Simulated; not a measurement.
Results of a calculation; reference values are marked as such.
Correlation energies from several functionals, in hartree. Species: He [He]; Cd+ [Kr] 4d10 5s1; Mc [Rn] 5f14 6d10 7s2 7p3. Level of theory: non-relativistic Kohn-Sham, PBE, spin-polarised, spherical densities, point nucleus (a radial shooting solver on a logarithmic mesh with Libxc functionals). Every spin shell is full or empty, so the densities are truly spherical. Functionals are evaluated on that one density, not self-consistently.

[
 {"functional": "PW92", "He": "-0.11173", "Cd+": "-4.5072", "Mc": "-12.518"},
 {"functional": "VWN5", "He": "-0.11212", "Cd+": "-4.5273", "Mc": "-12.566"},
 {"functional": "Wigner", "He": "-0.095548", "Cd+": "-2.5028", "Mc": "-6.1785"},
 {"functional": "Chachiyo", "He": "-0.10869", "Cd+": "-4.4470", "Mc": "-12.395"},
 {"functional": "PBE", "He": "-0.041064", "Cd+": "-2.5097", "Mc": "-7.6186"},
 {"functional": "LYP", "He": "-0.043690", "Cd+": "-2.3926", "Mc": "-6.3906"},
 {"functional": "P86", "He": "-0.042972", "Cd+": "-2.8403", "Mc": "-8.5161"},
 {"functional": "AM05", "He": "-0.097180", "Cd+": "-4.1974", "Mc": "-11.885"},
 {"functional": "OP (B88)", "He": "-0.051122", "Cd+": "-2.3253", "Mc": "-6.3060"},
 {"functional": "TPSS", "He": "-0.042310", "Cd+": "-2.5104", "Mc": "-7.6107"},
 {"functional": "revTPSS", "He": "-0.045420", "Cd+": "-2.5401", "Mc": "-7.6634"},
 {"functional": "SCAN", "He": "-0.037704", "Cd+": "-2.5053", "Mc": "-7.6690"},
 {"functional": "r2SCAN", "He": "-0.037704", "Cd+": "-2.5191", "Mc": "-7.6711"},
 {"functional": "B95", "He": "-0.041619", "Cd+": "-3.0501", "Mc": "-9.5406"}
]

Time and hardware: 3 timed runs behind this needed 0.12 to 0.52 s of wall time each, on one thread (processor not recorded).
